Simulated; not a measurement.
The numbers below are computed, except where a source is named.
All-electron atom: Np II in [Rn] 5f4 6d1 7s1.

Code: a radial shooting solver on a logarithmic mesh with Libxc functionals. Model: non-relativistic Kohn-Sham, LDA (Slater exchange, VWN5 correlation), spin-polarised, spherical densities, point nucleus; open shells are filled with parallel spins first (spin-orbit coupling, left out, can overturn this in heavy ions); relativity is left out, which matters for an element this heavy.

Energy parts (eV):
| part | energy |
|---|---|
| total | -716348.85 |
| kinetic | 716151.47 |
| electron-nucleus | -1699013.48 |
| Hartree | 278285.91 |
| exchange-correlation | -11772.75 |

Orbitals (lengths in bohr, moments of r in powers of bohr; r(max) is where P^2 peaks):
orbital	occ.	eigenvalue (eV)	r(max)
1s up	1	-102682.7	0.01080
1s down	1	-102682.7	0.01080
2s up	1	-17852.85	0.05843
2s down	1	-17852.77	0.05843
2p up	3	-17283.02	0.04519
2p down	3	-17282.97	0.04519
3s up	1	-4518.009	0.1578
3s down	1	-4517.463	0.1578
3p up	3	-4237.779	0.1478
3p down	3	-4237.271	0.1478
3d up	5	-3712.554	0.1151
3d down	5	-3712.159	0.1151
4s up	1	-1148.510	0.3439
4s down	1	-1148.193	0.3439
4p up	3	-1018.763	0.3404
4p down	3	-1018.434	0.3404
4d up	5	-776.2995	0.3275
4d down	5	-775.9307	0.3276
4f up	7	-439.9012	0.2771
4f down	7	-439.4010	0.2771
5s up	1	-256.1802	0.7055
5s down	1	-254.1397	0.7047
5p up	3	-205.6662	0.7268
5p down	3	-203.5236	0.7257
5d up	5	-117.2389	0.7805
5d down	5	-114.8949	0.7788
6s up	1	-43.5028	1.507
6s down	1	-41.4933	1.513
6p up	3	-29.2790	1.650
6p down	3	-27.4868	1.661
5f up	4	-17.8846	0.9646
5f down	0	-15.4684	0.9625
6d up	1	-9.7506	2.209
7s up	1	-8.5591	3.720
6d down	0	-8.3993	2.235
7s down	0	-7.4895	3.808

The highest occupied level is 7s up at -8.559 eV. The configuration is held as typed, so some empty levels lie below it. The electron density at the nucleus is 5.8e+05 e/bohr^3. Virial ratio -V/T = 2.00028. Summed over all electrons, <r^2> = 83.36 bohr^2, which gives a Langevin (diamagnetic) susceptibility term of -66 x 10^-6 cm^3/mol. The density falls to 0.001 e/bohr^3 at r = 4.85 bohr. The spin density at the nucleus is 10.78 e/bohr^3 (1s 0.02, 2s -0.25, 3s -0.43, 4s -0.09, 5s -2.36, 6s 2.09, 7s 11.79). Spin moment in Bohr magnetons: 6. For comparison, the ionisation energy in NIST's Atomic Spectra Database is 11.5 eV (semi-empirical). In exact Kohn-Sham theory the highest level is minus the ionisation energy, but local and semilocal functionals leave it too shallow, through self-interaction and a potential that decays too fast; potentials with the right tail come closer.

Time and hardware: the run behind this took 0.29 s (wall time) on one thread of Intel Xeon Platinum 8488C. The host was shared with other jobs, which can slow a run.
